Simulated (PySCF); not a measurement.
The aim was a calculation of CH$_{4}$Si, charge -1, doublet, at a GFN2-xTB geometry (a state made from the parent by changing its charge; the spin is typed, not shown lowest) (in this run its highest filled SCF level lies above zero, so its values depend strongly on the basis, on diffuse functions most of all) with MP2/STO-3G (PySCF).

The PySCF input:
```python
from pyscf import gto, scf, mp

mol = gto.Mole()
mol.atom = '''
C    -1.16054452   -0.04220617    0.36180095
Si    0.55785126    0.01846367   -0.21322761
H    -1.78689558    0.80547116    0.04122007
H    -1.69639970   -0.97487258    0.12381524
Hh     1.37811625   -1.09426282    0.37924634
H     1.25852856    1.25840994    0.27009922
'''
mol.basis = 'sto-3g'
mol.charge = -1
mol.spin = 1
mol.verbose = 3
mol.build()

mf = scf.UHF(mol)
mf.kernel()

pt = mp.MP2(mf)
pt.kernel()
print('E(MP2) = %.10f' % pt.e_tot)
```

What the program printed (banner, timings and long lists left out):

```
Traceback (most recent call last):
  File "input.py", line 16, in <module>
  File "site-packages/pyscf/gto/mole.py", line 2558, in build
  File "site-packages/pyscf/gto/mole.py", line 394, in format_atom
  File "site-packages/pyscf/gto/mole.py", line 394, in <listcomp>
  File "site-packages/pyscf/gto/mole.py", line 373, in str2atm
  File "site-packages/pyscf/data/elements.py", line 1218, in _atom_symbol
RuntimeError: Unsupported atom symbol HH
```

Problem. What went wrong, and how is it mended?

Solution. The element symbol of atom 5 was typed as Hh. The run stops with an error: `RuntimeError: Unsupported atom symbol HH`. Mend: type H.
```diff
 mol.atom = '''
-C    -1.16054452   -0.04220617    0.36180095
-Si    0.55785126    0.01846367   -0.21322761
-H    -1.78689558    0.80547116    0.04122007
-H    -1.69639970   -0.97487258    0.12381524
-Hh     1.37811625   -1.09426282    0.37924634
-H     1.25852856    1.25840994    0.27009922
+    C    -1.160545   -0.042206    0.361801
+    Si    0.557851    0.018464   -0.213228
+    H    -1.786896    0.805471    0.041220
+    H    -1.696400   -0.974873    0.123815
+    H     1.378116   -1.094263    0.379246
+    H     1.258529    1.258410    0.270099
 '''
```
The mended run converges to -325.11661 Eh.
